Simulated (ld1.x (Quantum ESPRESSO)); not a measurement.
**Building the TM potential for germanium (Ge) (LDA (PZ), scalar-relativistic).**

ld1.x (Quantum ESPRESSO) 7.5 input, shortened:

```
&input
   title='Ge', zed=32., rel=1, dft='PZ', iswitch=3,
   config='[Ar] 3d10 4s2 4p2 4f-2'
 /
 &inputp
   pseudotype=2, tm=.true., lloc=-1, rcloc=0.55,
   nlcc=.false.
 /
4
3S  1  0   2.00   0.00  0.60  0.60  0.0
3P  2  1   6.00   0.00  0.65  0.65  0.0
3D  3  2  10.00   0.00  0.60  0.60  0.0
4F  4  3  -2.00   0.15  0.65  0.65  0.0
 &test
   configts(1)='3s2 3p6 3d10 4s2 4p2'
 /
```

Occupied shells without a wave of their own: 4p, 4s. They enter only through the test configuration that unscreens the potential.

All-electron outer shells of the reference configuration (LDA (PZ), scalar-relativistic, ld1.x):

| shell | level (eV) | outermost node (bohr) | outermost maximum (bohr) |
| --- | --- | --- | --- |
| 2s | -1369.45 | 0.06 | 0.18 |
| 2p | -1198.06 | – | 0.14 |
| 3s | -167.73 | 0.26 | 0.54 |
| 3p | -115.38 | 0.23 | 0.54 |
| 3d | -29.55 | – | 0.50 |
| 4s | -11.95 | 0.77 | 1.73 |
| 4p | -4.05 | 0.82 | 2.19 |

(1) What does a ghost test show?

(2) Tests: 3s2 3p6 3d10 4s2 4p1; 3s2 3p6 3d10 4s2 4p0; 3s2 3p6 3d10 4s1 4p0; 3s2 3p6 3d10 4s2 4p1.5; 3s2 3p6 3d10 4s1 4p3; 3s2 3p6 3d10 4s0 4p4; 3s2 3p6 3d10 4s2 4p2.3. Which has the largest error in its energy relative to the reference configuration, and how large is it?

Results:

(1) No extra level below or beside the all-electron valence levels (s, p, d, f tested).

(2) 3s2 3p6 3d10 4s0 4p4, with -1069 meV (all-electron minus pseudo) on +16.36 eV.

Run time: the run behind this took 2 s of wall time on one thread (processor not recorded).
